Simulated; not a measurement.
CHGeNO, SMILES `[C-]#[N+][Ge][OH]` (charge 0, multiplicity 3).

Z-matrix (Å, degrees):
```
Ge
O 1 1.8049
H 2 0.9671 1 110.85
N 1 1.8455 2 113.82 3 101.47
C 4 1.1784 1 173.03 2 172.00
```
Charge 0, spin multiplicity 3.

Problem. Give the CASSCF energy and the corrected energy of this triplet for frozen-core SC-NEVPT2@CASSCF(2e,2o)/cc-pVTZ // B3LYP-D3(BJ)/def2-TZVP.

Solution. 
A triplet with two electrons in two orbitals is a single configuration, so the CASSCF energy is the ROHF energy, -2243.1642 Ha. The corrected energy is -2243.8709 Ha.
